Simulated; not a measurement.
Pt+, configuration [Xe] 4f14 5d9 (the NIST ground configuration). Method: Dirac Kohn-Sham, LDA (Slater exchange, Perdew-Wang correlation), spin-unpolarised, spherical densities, point nucleus; open shells are shared between the two j in proportion to 2j + 1; speed of light set to 1370.36 atomic units (10 times the physical value, a model run); computed with a radial shooting solver on a logarithmic mesh with Libxc functionals.

Radial electron density D(r) = 4 pi r^2 rho(r):

```
   r/bohr * D(r) (the largest magnitude, 139, reaches the edge; | marks zero)
0.0008612 |*
0.0009946 |*
 0.001149 | *
 0.001326 | *
 0.001532 |  *
 0.001769 |   *
 0.002043 |    *
  0.00236 |      *
 0.002725 |       *
 0.003147 |         *
 0.003635 |            *
 0.004198 |               *
 0.004848 |                  *
 0.005599 |                     *
 0.006466 |                         *
 0.007467 |                             *
 0.008624 |                                *
  0.00996 |                                   *
   0.0115 |                                     *
  0.01328 |                                      *
  0.01534 |                                       *
  0.01772 |                                      *
  0.02046 |                                    *
  0.02363 |                                   *
  0.02729 |                                    *
  0.03152 |                                     *
   0.0364 |                                         *
  0.04204 |                                              *
  0.04855 |                                                   *
  0.05607 |                                                      *
  0.06475 |                                                      *
  0.07478 |                                                   *
  0.08636 |                                               *
  0.09974 |                                            *
   0.1152 |                                             *
    0.133 |                                                 *
   0.1536 |                                                  *
   0.1774 |                                                *
   0.2049 |                                        *
   0.2366 |                                *
   0.2733 |                            *
   0.3156 |                             *
   0.3645 |                                *
    0.421 |                                 *
   0.4862 |                            *
   0.5615 |                    *
   0.6484 |             *
   0.7488 |         *
   0.8648 |       *
   0.9988 |       *
    1.153 |      *
    1.332 |    *
    1.538 |   *
    1.777 | *
    2.052 |*
     2.37 |*
    2.737 *
    3.161 *
     3.65 *
    4.216 *
    4.868 *
    5.623 *
```

D(r) has 4 maxima, at r = 0.0144, 0.0598, 0.154, 0.395 bohr, and minima at 0.0252, 0.103, 0.282 bohr, inside which lie 1.93, 11.47, 30.42 electrons.

The run behind this took 0.15 s of wall time on one thread (processor not recorded).
